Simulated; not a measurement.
The numbers below are computed, except where a source is named.
Species: Cm XIX. Configuration: [Xe] 4f14 5d10. Code: a radial shooting solver on a logarithmic mesh with Libxc functionals. Model: scalar-relativistic Kohn-Sham, PBEsol, spin-polarised, spherical densities, finite nucleus; Fermi nuclear charge, rms radius 5.8153 fm.

Normalised radial functions P(r) = r R(r), r in bohr:

r	5p
0.0005973	0.0030
0.0007777	0.0045
0.001021	0.0070
0.001329	0.0106
0.001731	0.0160
0.002272	0.0245
0.002958	0.0369
0.003883	0.0558
0.005056	0.0824
0.006637	0.1214
0.008642	0.1730
0.01125	0.2391
0.01477	0.3187
0.01923	0.3950
0.02525	0.4450
0.03287	0.4240
0.04315	0.2809
0.05618	0.0041
0.07316	-0.3482
0.09603	-0.6020
0.125	-0.4998
0.1641	0.0498
0.2137	0.6935
0.2805	0.8290
0.3653	0.1340
0.4756	-0.9154
0.6243	-1.4814
0.8129	-1.2071
1.067	-0.5688
1.389	-0.1558
1.824	-0.0203
2.375	-0.0012

5p: eigenvalue -585.41 eV, 3 radial nodes at r = 0.0564, 0.161, 0.378 bohr, <r> = 0.673 bohr, 90 % of the charge inside 0.949 bohr.

Timing: the run behind this took 0.29 s of wall time on one thread (processor not recorded).
